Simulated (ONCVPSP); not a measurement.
# Plane-wave convergence, ONCV potential for Ce (Z = 58)

cerium, optimised norm-conserving Vanderbilt (ONCV), made with ONCVPSP 4.0.1 (BLYP, scalar-relativistic). Core [Kr] 4d10, reference 5s2 5p6 5d2 6s2. Waves: 5s+6s: rc 2.40 bohr, ncon 4, nbas 9, qcut 3.9 1/bohr, 2 projectors; 5p: rc 2.20 bohr, ncon 3, nbas 8, qcut 5 1/bohr, 1 projector; 5d: rc 2.95 bohr, ncon 4, nbas 8, qcut 6.4 1/bohr, 2 projectors, debl 2.8 Ha; f scattering state at 0.21 Ha: rc 2.70 bohr, ncon 3, nbas 7, qcut 4.6 1/bohr, 1 projector. Local part: polynomial inside 2.20 bohr (lpopt 4, dvloc0 0 Ha). Core correction: Teter function, fcfact 7.5, rcfact 1.

In the f channel the program set the typed energies aside and used -0.412 Ha.

Problem. For each optimised wave give the share of its norm inside rc, the residual kinetic energy above qcut (Ha) and the cutoffs (Ha) for errors of 10, 1, 0.1 and 0.01 mHa per electron.

Solution.

```
         wave  norm inside rc  residual KE  10 mHa  1 mHa  0.1 mHa     0.01 mHa
           5s           0.955      1.9e-04     2.6    6.2     12.5         40.9
           6s           0.076      2.1e-04     2.0    6.1     10.1         41.7
           5p           0.820      1.9e-05     4.0    7.0     10.8         22.2
           5d           0.670      2.4e-09     5.2    7.3      9.3         11.2
d projector 2           0.212      1.2e-08     7.0    9.1     12.3         15.6
f projector 1           0.989      8.7e-03    11.0   30.9     65.5  not reached
```

The occupied waves need 7.3 Ha and 12 Ha for 1 and 0.1 mHa. The cutoffs count occupied waves only; projector 1 of the f channel, the hardest unoccupied one, needs 31 Ha at the loose tolerance. Note: ghosts flagged at negative energy: p at -86.5 eV (a further GHOST(-) flag falls on a real empty level of the atom); no localised positive-energy state flagged. A true bound ghost makes a file unfit for plane-wave use. Its largest configuration-test error is +6585 meV.

Timing: the ONCVPSP run behind this took 5.5 s of wall time on one thread (processor not recorded).
